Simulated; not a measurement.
Born–Oppenheimer molecular dynamics of C2H7AlBrF (12 atoms, charge 0, multiplicity 1). It starts at the highest image of a converged band, a first-order saddle point between two minima.

The calculation used RKS PBE0-D4/def2-SVP.

* ensemble: NVE (velocity Verlet)
* time step: 0.5 fs
* steps asked: 200
* starting velocities drawn for: 100 K
* seed: 9828

First frame:

```xyz
12
Properties=species:S:1:pos:R:3
Al 0.013 0.258 -0.127
F 0.008 0.073 1.660
C 1.762 -0.081 -0.901
H 1.927 -1.161 -1.055
H 1.866 0.404 -1.885
H 2.574 0.290 -0.257
C -1.750 0.003 -0.900
H -1.977 -1.069 -1.027
H -2.540 0.437 -0.267
H -1.824 0.469 -1.896
Br 0.076 2.724 0.836
H 0.042 1.410 1.705
```

(1) What does the run give?

(2) What happens to the structure?

(3) How do temperature and energy run in time?

Answers

(1) The run went to its last step.

```yaml
steps_done: 200
time_covered: 100 fs
mean_temperature_over_the_second_half: 71 K
spread_of_the_potential_energy_over_the_second_half: 1.0 meV per atom
mean_potential_energy_of_the_second_half_above_the_start: 3.2 meV per atom
```

The conserved energy stayed within 0.038 meV per atom of its start (net change 0.012 meV per atom), so the integration is sound. A run of 0.1 ps of so small a system gives no equilibrium averages. The orbitals stay closed-shell, which can raise the energy where a bond breaks towards radicals; this wasn't checked here.

(2) Between its relaxed ends the band would form F2–H12 and break Br11–H12. These pairs go: F2–H12 1.34 → 2.00 Å, Br11–H12 1.58 → 1.44 Å. In the last frame they stand as before the step (other bonds may differ from the relaxed reactants and products). It ends as one piece, C2H7AlBrF. Pairs count as bonded within 1.25 times the sum of covalent radii (0.12 Å more for H–H). Another seed would give other details.

(3) 
```tsv
time (fs)	T (K)	potential energy less start (eV)	conserved less start (meV/atom)
0	100	0.000	0.00
3	74	0.035	0.03
6	61	0.051	0.01
9	48	0.067	0.03
12	54	0.059	0.02
15	51	0.063	0.02
18	48	0.068	0.03
21	74	0.034	0.01
24	76	0.031	0.03
27	78	0.028	0.01
30	58	0.054	0.03
33	56	0.057	0.02
36	48	0.067	0.02
39	39	0.079	0.03
42	53	0.061	0.01
45	57	0.056	0.03
48	72	0.036	0.01
51	67	0.043	0.03
54	75	0.033	0.02
57	77	0.030	0.02
60	63	0.048	0.02
63	55	0.058	0.02
66	54	0.060	0.03
69	72	0.036	0.01
72	65	0.046	0.03
75	62	0.049	0.02
78	70	0.039	0.02
81	84	0.021	0.02
84	87	0.018	0.01
87	68	0.042	0.03
90	76	0.031	0.01
93	79	0.028	0.02
96	80	0.026	0.01
99	66	0.044	0.02
```

Time of the run: 7.9 min on 4 threads of Arm Neoverse V1, on a shared host, peak memory 0.34 GiB.
